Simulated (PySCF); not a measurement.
1-chloro-2-methylprop-1-ene (C₄H₇Cl), SMILES CC(C)=CCl. Atoms are numbered in the order given.

```xyz
12

C      0.7501     2.1639     0.0000
C      0.0272     0.8502     0.0000
C     -1.4664     0.9056     0.0000
C      0.7328    -0.2876     0.0000
Cl     0.0413    -1.8744     0.0000
H      1.8420     2.0385     0.0000
H      0.4722     2.7612     0.8848
H      0.4722     2.7612    -0.8848
H     -1.9137    -0.0961     0.0000
H     -1.8312     1.4541    -0.8845
H     -1.8312     1.4541     0.8845
H      1.8249    -0.3014     0.0000
```

Geometry: PBE0-D3(BJ)/def2-SVP.

Two levels are set side by side: PBE/pcSseg-1 (PySCF) and HF/pcSseg-1 (PySCF). GIAO shifts against HCl (³⁵Cl), TMS (¹H), TMS (¹³C) at the same level; non-relativistic, no solvent, atoms listed together averaged. Without spin–orbit terms, shifts of atoms bonded to Cl or Br come out too high at both levels. Differences are taken from unrounded values.

| quantity | HF | PBE | PBE minus HF |
|---|---|---|---|
| δ(¹³C) of C2 (ppm) | 147.3 | 142.0 | -5.3 |
| δ(¹³C) of C4 (ppm) | 125.0 | 125.4 | 0.3 |
| δ(³⁵Cl) of Cl5 (ppm) | 106.0 | 209.8 | 103.8 |
| δ(¹H) of H12 (ppm) | 6.05 | 6.05 | 0.01 |

Rough cost on one machine, each run with all the roots and properties that it gave: HF against PBE within a factor of 2.
